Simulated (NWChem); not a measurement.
System: AlH2SF3; SMILES of its parts S.[F][Al]([F])[F]

```xyz
7

Al    -0.0983    -0.6330    -0.0441
F      1.4921    -0.7345     0.4345
F     -1.2694    -1.1208     1.0228
F     -0.4069    -0.7839    -1.6723
S     -0.2237     1.8519     0.0106
H      1.1219     1.9453     0.1231
H     -0.1984     1.9109    -1.3414
```
Atoms are numbered in this order, from 1.

Computed with NWChem. All runs use the structure optimised with PBE0/def2-SVP. B3LYP is NWChem's, with the RPA form of VWN correlation. Vzz is the largest principal value of the second derivative of the potential at the nucleus (NWChem prints the opposite sign); η is the asymmetry. Non-relativistic.

**Question.** Predict the results for B3LYP/cc-pVTZ. Quantities: Vzz Al1 (a.u.); η Al1; Vzz S5 (a.u.); η S5.

**Answer.** 
| Item | Value |
|---|---|
| Vzz Al1 (a.u.) | 0.742 |
| η Al1 | 0.07 |
| Vzz S5 (a.u.) | -1.919 |
| η S5 | 0.72 |
